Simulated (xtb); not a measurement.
xtb was given this input for trifluoromethane with two unpaired electrons (a triplet). This is an excited state: the ground state is a closed-shell singlet.
```
$ xtb mol.xyz --gfn 2 --uhf 2 --json

# file mol.xyz
5

F      1.09170000    -0.61180000    -0.38280000
C      0.00120000     0.00460000     0.05840000
F     -1.06050000    -0.69170000    -0.33100000
F     -0.05690000     1.20690000    -0.50290000
H      0.02450000     0.09200000     1.15840000
```

Question: Predict the total energy from GFN2-xTB (xtb).

Answer: -16.2475 Eh

Question: What dipole moment does GFN2-xTB give?

Answer: 1.62 D

Question: What partial charges in atom order does GFN2-xTB give?

Answer: F1 -0.11, C2 0.24, F3 -0.11, F4 -0.12, H5 0.11
